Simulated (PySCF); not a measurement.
Geometry (Å), atoms numbered from 1 in this order:
```xyz
24

C     3.5054   -0.6438    1.0436
C     2.6421    0.5608    1.2664
O     3.0329    1.6398    1.6360
O     1.3501    0.3262    1.0108
Si    0.2298    1.6150    1.2425
C    -1.4283    0.8546    0.8357
C    -1.8167   -0.3459    1.7071
C    -3.3208   -0.5236    1.4525
C    -3.8497    0.8749    1.0596
C    -2.6201    1.8013    1.0352
H     4.5504   -0.4032    1.2677
H     3.4070   -0.9805    0.0011
H     3.1584   -1.4690    1.6826
H     0.5756    2.7357    0.3246
H     0.2674    2.0518    2.6673
H    -1.4012    0.5324   -0.2228
H    -1.6392   -0.1026    2.7700
H    -1.2268   -1.2470    1.4834
H    -3.8395   -0.9415    2.3284
H    -3.4778   -1.2359    0.6276
H    -4.3201    0.8426    0.0649
H    -4.6190    1.2434    1.7550
H    -2.5228    2.3203    2.0057
H    -2.6871    2.5825    0.2629
```

Geometry: PBE0-D3(BJ)/def2-SVP; GIAO shifts from PySCF 2.14.0 with density-fitted response routines, gas phase, non-relativistic, averaged over equivalent atoms.

At PBE0/pcSseg-1 (247 basis functions, 74 s wall time on 1 thread of an Arm Neoverse V1, shared host):
```
      atoms  δ (ppm)
         C2    176.6
     C7/C10     30.8
      C8/C9     26.7
         C6     25.6
         C1     22.5
         O3    471.6
         O4    211.8
        Si5     -4.7
    H14/H15     4.84
H11/H12/H13     2.03
    H18/H24     1.75
    H19/H22     1.70
    H20/H21     1.56
    H17/H23     1.00
        H16     0.85
```

δ = σ(ref) − σ, references computed at the same level: $^{13}$C (σ = 184.41 ppm), $^{29}$Si (σ = 351.99 ppm), $^{1}$H (σ = 31.27 ppm) vs TMS; $^{17}$O (σ = 334.56 ppm) vs H2O.

Problem. Predict the values at KT3/pcSseg-1 on the same geometry.

Solution. 
```tsv
atoms	δ at KT3/pcSseg-1	change
C2	163.0	-13.6
C7/C10	31.9	+1.1
C8/C9	28.1	+1.4
C6	26.5	+0.9
C1	21.1	-1.4
O3	439.4	-32.2
O4	208.1	-3.7
Si5	-9.6	-4.9
H14/H15	4.75	-0.09
H11/H12/H13	1.98	-0.05
H18/H24	1.85	+0.10
H19/H22	1.77	+0.07
H20/H21	1.58	+0.02
H17/H23	1.03	+0.03
H16	0.90	+0.05
```

Scale: $^{13}$C (σref 182.31), $^{29}$Si (σref 365.51), $^{1}$H (σref 31.32) against TMS; $^{17}$O (σref 329.03) vs H2O (reference shieldings calculated alike).

The largest change is at O3 (carbonyl oxygen). Cost: 247 basis functions, 83 s wall time on 1 thread of an Arm Neoverse V1, shared host. The order of the carbon signals is the same at both levels.

Unscaled 17O shifts of doubly bonded oxygen tend to come out too high, by tens of ppm or more. Experimental scales use liquid or dissolved standards, which lie at an offset from isolated H2O (liquid H2O: subtract about 36 ppm).
